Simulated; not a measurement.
`C[SiH2]C(F)Br` + H₂ → `FC([SiH3])Br` + CH₄  (hydrogenolysis of the Si–C bond)

Calculated with an electronic-structure code (gas phase, PBE0-D4/def2-TZVP geometries, no zero-point term in ΔE). CBS: MP2 limit from def2 TZ/QZ plus the TZ coupled-cluster correction, frozen cores. This one scheme is used for every species. DFT in def2-TZVPP. B3LYP here is the variant with VWN-RPA as its local correlation; programs differ in this. For Br outer-core shells are correlated without core-valence functions, which leaves a few kJ/mol of doubt a bond. Scalar relativity is left out up to krypton. Each species was taken in one conformer, which may not be the lowest.

`C[SiH2]C(F)Br`:

```xyz
11

C     0.182    1.210    0.998
Si    0.744    0.038   -0.332
C    -0.690   -1.114   -0.838
F    -1.760   -0.396   -1.298
Br   -1.249   -2.162    0.715
H    -0.108    0.665    1.898
H    -0.676    1.791    0.654
H     0.984    1.906    1.257
H     1.857   -0.844    0.102
H     1.148    0.767   -1.565
H    -0.433   -1.861   -1.590
```

H₂:

Cartesian coordinates in Å:
```
H 0.058 -0.207 0.305
H -0.058 0.207 -0.305
```

`FC([SiH3])Br`:

Cartesian coordinates in Å:
```
F 0.016 1.460 1.267
C -0.112 0.146 0.916
Si -0.067 -0.078 -0.975
Br 1.361 -0.876 1.689
H -1.006 -0.252 1.399
H -1.168 0.725 -1.567
H -0.271 -1.517 -1.262
H 1.247 0.392 -1.467
```

CH₄:

Z-matrix (Å, degrees):
```
C
H 1 1.090
H 1 1.090 2 109.5
H 1 1.090 2 109.5 3 -120.0
H 1 1.090 2 109.5 3 120.0
```

```json
{"level": "PBE-D4", "ΔE (kJ/mol)": "-17.0", "difference from CCSD(T)/CBS": "1.7"}
{"level": "PBE0-D4", "ΔE (kJ/mol)": "-19.3", "difference from CCSD(T)/CBS": "-0.6"}
{"level": "ωB97X-V", "ΔE (kJ/mol)": "-20.8", "difference from CCSD(T)/CBS": "-2.1"}
{"level": "ωB97M-V", "ΔE (kJ/mol)": "-18.4", "difference from CCSD(T)/CBS": "0.3"}
{"level": "B2PLYP", "ΔE (kJ/mol)": "-26.2", "difference from CCSD(T)/CBS": "-7.5"}
{"level": "PBE", "ΔE (kJ/mol)": "-23.2", "difference from CCSD(T)/CBS": "-4.5"}
{"level": "PBE0", "ΔE (kJ/mol)": "-24.8", "difference from CCSD(T)/CBS": "-6.1"}
{"level": "B3LYP", "ΔE (kJ/mol)": "-31.7", "difference from CCSD(T)/CBS": "-13.0"}
{"level": "HF/def2-TZVPP", "ΔE (kJ/mol)": "-43.1", "difference from CCSD(T)/CBS": "-24.4"}
{"level": "MP2/def2-TZVPP", "ΔE (kJ/mol)": "-15.8", "difference from CCSD(T)/CBS": "2.9"}
{"level": "SCS-MP2/def2-TZVPP", "ΔE (kJ/mol)": "-22.4", "difference from CCSD(T)/CBS": "-3.7"}
{"level": "CCSD/def2-TZVPP", "ΔE (kJ/mol)": "-25.2", "difference from CCSD(T)/CBS": "-6.5"}
{"level": "CCSD(T)/def2-TZVPP", "ΔE (kJ/mol)": "-21.1", "difference from CCSD(T)/CBS": "-2.4"}
{"level": "HF/def2-QZVPP", "ΔE (kJ/mol)": "-43.1", "difference from CCSD(T)/CBS": "-24.4"}
{"level": "SCS-MP2/def2-QZVPP", "ΔE (kJ/mol)": "-21.0", "difference from CCSD(T)/CBS": "-2.3"}
{"level": "HF/CBS(def2)", "ΔE (kJ/mol)": "-43.1", "difference from CCSD(T)/CBS": "-24.4"}
{"level": "CCSD(T)/CBS", "ΔE (kJ/mol)": "-18.7", "difference from CCSD(T)/CBS": "0"}
```

Largest T1 diagnostic among the species: 0.010.

In def2-TZVPP, CCSD(T) changes the Hartree–Fock value by +22.0 kJ/mol (the triples alone add +4.0 kJ/mol) and MP2 changes it by +27.3 kJ/mol. The D4 term adds +9.8 kJ/mol with B3LYP and +5.5 kJ/mol with PBE0; it sums over pairs of atoms, weighted by their polarisabilities, and B3LYP, whose exchange is more repulsive, gets the larger term.

CCSD(T)/CBS has its own doubt, a few kJ/mol and more with outer-core shells, so smaller differences from it don't rank the levels.

Wall-clock times of runs on species here (2 to 11 atoms): B97M-V/def2-TZVPP single point (2 runs), 0.15 to 1 s each on 2 threads; PBE-D4/def2-TZVPP single point (4 runs), 0.1 to 4.3 s each on 2 to 4 threads; CCSD(T)/def2-TZVPP single point (4 runs), 0.1 to 94 s each on 2 to 4 threads, plus one NVIDIA H100 GPU for one of the runs; CCSD(T)/def2-QZVPP single point (2 runs), 0.15 to 4.8 s each on 2 threads; wB97M-V/def2-TZVPP single point (4 runs), 0.15 to 21 s each on 2 to 4 threads; MP2/def2-QZVPP single point (2 runs), 4.1 to 16 s each on 2 to 4 threads, plus one NVIDIA H100 GPU for one of the runs. They ran on AMD EPYC 7R13 or Arm Neoverse V1 (where recorded). Some hosts and some GPUs were shared with other jobs. The program was a development build.
